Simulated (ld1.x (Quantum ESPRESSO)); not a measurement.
Building the ultrasoft potential for hafnium (Hf) (PBEsol, scalar-relativistic).

The input file (ld1.x (Quantum ESPRESSO) 7.5):

```
&input
   title='Hf', zed=72., rel=1, dft='PBESOL', iswitch=3,
   config='[Xe] 4f14 5d2 6s1.75 6p0.25',
   nld=3, rlderiv=4.55, eminld=-2.0, emaxld=5.0, deld=0.02
 /
 &inputp
   pseudotype=3, tm=.true., lloc=-2, rcloc=3.35,
   nlcc=.true., new_core_ps=.true., rcore=1.10,
   file_pseudopw='Hf.UPF', file_wfcaegen='ae.wfc', file_wfcncgen='nc.wfc', file_beta='beta', file_chi='chi', file_wfcusgen='us.wfc'
 /
6
6S  1  0   1.75   0.00  1.75  2.15  0.0
6S  1  0   0.00  -0.10  1.75  2.15  0.0
6P  2  1   0.25   0.00  3.50  4.20  0.0
6P  2  1   0.00   0.75  3.50  4.20  0.0
5D  3  2   2.00   0.00  2.70  3.10  0.0
5D  3  2   0.00   0.35  2.70  3.10  0.0
 &test
   configts(1)='5d2 6s1.75 6p0.25'
 /
```

Command:

```bash
ld1.x < Hf.in > Hf.out
```

Resulting log (shortened: banner, matrices, multipoles, cross overlaps and the repeated all-electron block are left out):

```
[... start of the log left out ...]
      Integrated core pseudo-charge :  22.55

      Wfc   6S  rcut= 1.730  Using Troullier-Martins method
      Wfc-us  6S rcutus= 2.167  Estimated cut-off energy=    25.01 Ry

      Wfc   6S  rcut= 1.730  Using Troullier-Martins method
      Wfc-us  6S rcutus= 2.167  Estimated cut-off energy=    25.28 Ry

      Wfc   6P  rcut= 3.485  Using Troullier-Martins method
      Wfc-us  6P rcutus= 4.151  Estimated cut-off energy=     4.37 Ry

      Wfc   6P  rcut= 3.485  Using Troullier-Martins method
      Wfc-us  6P rcutus= 4.151  Estimated cut-off energy=     7.14 Ry

      Wfc   5D  rcut= 2.714  Using Troullier-Martins method
      Wfc-us  5D rcutus= 3.075  Estimated cut-off energy=    12.25 Ry

      Wfc   5D  rcut= 2.714  Using Troullier-Martins method
      Wfc-us  5D rcutus= 3.075  Estimated cut-off energy=    19.81 Ry

       Warning: n=1, l=0 expected 0 nodes, found 1
       Setting wfc to zero for this iteration
       (This warning will only be printed once per wavefunction)

       Zero norm: self consistency problem; state:  2 (l=  0, j=0.0)

     ------------------- End of pseudopotential generation -------------------

     Computing logarithmic derivative in   4.55900

 %%%%%%%%%%%%%%%%%%%%%%%%%%%%%%%%%%%%%%%%%%%%%%%%%%%%%%%%%%%%%%%%%%%%%%%%%%%%%%
     Error in routine chargeps (1):
     negative rho
 %%%%%%%%%%%%%%%%%%%%%%%%%%%%%%%%%%%%%%%%%%%%%%%%%%%%%%%%%%%%%%%%%%%%%%%%%%%%%%

     stopping ...
```

The run stopped because the pseudo-density turned negative during the self-consistent test, most likely because a state had been found with a wrong node count and its wave set to zero before.

The run took about 0.47 s on one core of a shared server CPU.
